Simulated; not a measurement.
Born–Oppenheimer molecular dynamics of F$_{4}$GeH$_{3}$N (9 atoms, charge 0, multiplicity 1). It starts at the highest image of a converged band, a first-order saddle point between two minima.

These are results of RKS PBE/def2-SVP, not measurements.

```yaml
ensemble: NVE (velocity Verlet)
time_step: 0.5 fs
steps_asked: 200
starting_velocities_drawn_for: 300 K
seed: 6893
```

Frames 0.5 fs apart, positions in Å, forces in eV/Å.

Velocities at 70.0 fs (Å/ps):

```
Ge -1.06 1.99 -2.51
F 6.01 -2.07 1.66
F 1.16 0.05 1.23
F -2.15 0.31 4.11
F -2.38 -1.79 0.14
H 8.36 -18.94 8.59
N 1.78 -5.25 2.63
H -6.75 -9.29 1.24
H 0.52 23.82 0.31
```

```xyz
9
Properties=species:S:1:pos:R:3:forces:R:3 time_fs=70.0 energy_less_start_eV=0.064 T=230
Ge -0.751 -0.318 -0.222 -0.49 -0.31 1.13
F 1.459 -1.556 0.853 0.00 1.36 -0.34
F -0.422 -1.662 -1.234 0.18 -0.09 -0.31
F -1.497 -0.913 1.251 0.28 0.37 -0.59
F -1.965 0.557 -1.095 -0.18 0.10 -0.10
H 1.549 -0.598 0.621 0.00 -1.00 0.31
N 0.624 0.865 0.166 -0.33 0.95 1.12
H 0.350 1.489 1.002 0.33 -1.22 -1.06
H 0.688 1.547 -0.606 0.20 -0.15 -0.17
9
Properties=species:S:1:pos:R:3:forces:R:3 time_fs=70.5 energy_less_start_eV=0.056 T=239
Ge -0.751 -0.318 -0.223 -0.50 -0.34 1.20
F 1.462 -1.557 0.854 -0.02 1.02 -0.25
F -0.421 -1.662 -1.233 0.18 -0.10 -0.31
F -1.498 -0.913 1.253 0.31 0.39 -0.66
F -1.967 0.556 -1.095 -0.20 0.11 -0.12
H 1.553 -0.609 0.625 0.03 -0.69 0.23
N 0.625 0.863 0.168 -0.29 1.21 0.76
H 0.347 1.483 1.002 0.32 -1.17 -0.98
H 0.688 1.559 -0.606 0.17 -0.44 0.12
9
Properties=species:S:1:pos:R:3:forces:R:3 time_fs=71.0 energy_less_start_eV=0.049 T=246
Ge -0.752 -0.317 -0.224 -0.50 -0.36 1.26
F 1.465 -1.558 0.855 -0.05 0.59 -0.14
F -0.421 -1.662 -1.232 0.18 -0.10 -0.31
F -1.499 -0.913 1.255 0.34 0.41 -0.72
F -1.968 0.555 -1.095 -0.22 0.13 -0.14
H 1.557 -0.621 0.631 0.08 -0.28 0.13
N 0.626 0.860 0.169 -0.23 1.36 0.36
H 0.345 1.474 0.999 0.28 -1.05 -0.81
H 0.689 1.570 -0.605 0.13 -0.70 0.36
9
Properties=species:S:1:pos:R:3:forces:R:3 time_fs=71.5 energy_less_start_eV=0.047 T=249
Ge -0.752 -0.316 -0.225 -0.50 -0.38 1.31
F 1.468 -1.559 0.855 -0.10 0.07 -0.01
F -0.420 -1.662 -1.232 0.18 -0.10 -0.30
F -1.500 -0.913 1.257 0.37 0.43 -0.78
F -1.969 0.554 -1.095 -0.24 0.14 -0.15
H 1.562 -0.634 0.636 0.13 0.21 0.01
N 0.627 0.858 0.171 -0.16 1.39 -0.08
H 0.344 1.462 0.994 0.21 -0.86 -0.54
H 0.691 1.579 -0.604 0.11 -0.90 0.54
9
Properties=species:S:1:pos:R:3:forces:R:3 time_fs=72.0 energy_less_start_eV=0.052 T=243
Ge -0.753 -0.315 -0.226 -0.49 -0.40 1.36
F 1.471 -1.560 0.856 -0.15 -0.47 0.12
F -0.419 -1.662 -1.231 0.18 -0.10 -0.30
F -1.501 -0.912 1.258 0.40 0.45 -0.83
F -1.970 0.554 -1.095 -0.26 0.15 -0.17
H 1.567 -0.646 0.642 0.19 0.73 -0.12
N 0.627 0.856 0.173 -0.07 1.29 -0.53
H 0.343 1.449 0.987 0.11 -0.60 -0.19
H 0.692 1.585 -0.602 0.09 -1.04 0.66
9
Properties=species:S:1:pos:R:3:forces:R:3 time_fs=72.5 energy_less_start_eV=0.063 T=231
Ge -0.754 -0.314 -0.227 -0.48 -0.43 1.40
F 1.474 -1.560 0.857 -0.20 -0.98 0.24
F -0.419 -1.662 -1.231 0.17 -0.10 -0.30
F -1.501 -0.912 1.260 0.43 0.47 -0.88
F -1.972 0.553 -1.095 -0.28 0.17 -0.18
H 1.572 -0.657 0.647 0.25 1.22 -0.24
N 0.628 0.855 0.174 0.04 1.07 -0.98
H 0.342 1.434 0.981 -0.01 -0.30 0.22
H 0.694 1.590 -0.598 0.08 -1.11 0.70
9
Properties=species:S:1:pos:R:3:forces:R:3 time_fs=73.0 energy_less_start_eV=0.077 T=216
Ge -0.754 -0.313 -0.228 -0.46 -0.47 1.44
F 1.476 -1.561 0.858 -0.24 -1.36 0.33
F -0.418 -1.662 -1.231 0.17 -0.10 -0.29
F -1.502 -0.911 1.262 0.45 0.49 -0.92
F -1.973 0.552 -1.095 -0.29 0.18 -0.19
H 1.578 -0.665 0.652 0.29 1.58 -0.32
N 0.629 0.853 0.175 0.16 0.76 -1.38
H 0.341 1.418 0.975 -0.15 0.02 0.67
H 0.696 1.591 -0.592 0.07 -1.10 0.67
9
Properties=species:S:1:pos:R:3:forces:R:3 time_fs=73.5 energy_less_start_eV=0.088 T=205
Ge -0.755 -0.312 -0.229 -0.44 -0.51 1.47
F 1.480 -1.562 0.858 -0.26 -1.52 0.36
F -0.417 -1.663 -1.230 0.16 -0.09 -0.29
F -1.503 -0.911 1.263 0.47 0.51 -0.96
F -1.974 0.551 -1.095 -0.30 0.19 -0.20
H 1.584 -0.669 0.656 0.30 1.73 -0.36
N 0.630 0.852 0.176 0.26 0.39 -1.69
H 0.340 1.403 0.970 -0.28 0.32 1.09
H 0.698 1.591 -0.585 0.08 -1.01 0.58
9
Properties=species:S:1:pos:R:3:forces:R:3 time_fs=74.0 energy_less_start_eV=0.090 T=203
Ge -0.756 -0.311 -0.230 -0.42 -0.57 1.50
F 1.482 -1.564 0.859 -0.25 -1.44 0.35
F -0.417 -1.663 -1.230 0.16 -0.09 -0.28
F -1.504 -0.910 1.264 0.49 0.53 -1.00
F -1.976 0.550 -1.095 -0.31 0.20 -0.21
H 1.591 -0.669 0.659 0.28 1.64 -0.35
N 0.630 0.851 0.177 0.33 0.01 -1.85
H 0.338 1.388 0.968 -0.38 0.56 1.43
H 0.700 1.587 -0.576 0.09 -0.85 0.41
9
Properties=species:S:1:pos:R:3:forces:R:3 time_fs=74.5 energy_less_start_eV=0.082 T=211
Ge -0.756 -0.310 -0.231 -0.40 -0.63 1.52
F 1.485 -1.565 0.860 -0.21 -1.13 0.28
F -0.416 -1.663 -1.230 0.15 -0.08 -0.28
F -1.504 -0.910 1.265 0.51 0.54 -1.04
F -1.977 0.550 -1.096 -0.32 0.21 -0.21
H 1.599 -0.665 0.661 0.22 1.33 -0.28
N 0.631 0.849 0.178 0.35 -0.34 -1.79
H 0.335 1.375 0.970 -0.42 0.70 1.61
H 0.702 1.582 -0.567 0.12 -0.61 0.19
9
Properties=species:S:1:pos:R:3:forces:R:3 time_fs=75.0 energy_less_start_eV=0.067 T=227
Ge -0.757 -0.309 -0.232 -0.37 -0.69 1.54
F 1.488 -1.567 0.861 -0.14 -0.66 0.17
F -0.415 -1.663 -1.229 0.14 -0.07 -0.27
F -1.505 -0.909 1.266 0.52 0.56 -1.07
F -1.979 0.549 -1.096 -0.32 0.22 -0.22
H 1.608 -0.658 0.663 0.14 0.86 -0.19
N 0.632 0.848 0.178 0.30 -0.63 -1.48
H 0.331 1.363 0.975 -0.40 0.71 1.60
H 0.705 1.575 -0.556 0.14 -0.31 -0.09
9
Properties=species:S:1:pos:R:3:forces:R:3 time_fs=75.5 energy_less_start_eV=0.053 T=242
Ge -0.758 -0.308 -0.233 -0.35 -0.76 1.55
F 1.491 -1.568 0.862 -0.07 -0.12 0.06
F -0.414 -1.663 -1.229 0.13 -0.05 -0.26
F -1.506 -0.908 1.267 0.54 0.58 -1.09
F -1.980 0.548 -1.096 -0.32 0.23 -0.22
H 1.617 -0.649 0.664 0.03 0.33 -0.08
N 0.633 0.847 0.178 0.18 -0.84 -0.95
H 0.327 1.353 0.984 -0.31 0.61 1.39
H 0.708 1.567 -0.547 0.17 0.03 -0.39
```

Of the whole run (100 fs, mean temperature of the second half 229 K): The conserved energy stayed within 0.21 meV per atom of its start (net change 0.059 meV per atom), so the integration is sound. A run of 0.1 ps of so small a system gives no equilibrium averages. The orbitals stay closed-shell, which can raise the energy where a bond breaks towards radicals; this wasn't checked here.

The run took 7.8 min on 2 threads of Intel(R) Xeon(R) Platinum 8175M CPU @ 2.50GHz (Skylake/Cascade Lake), on a shared host, peak memory 0.19 GiB.
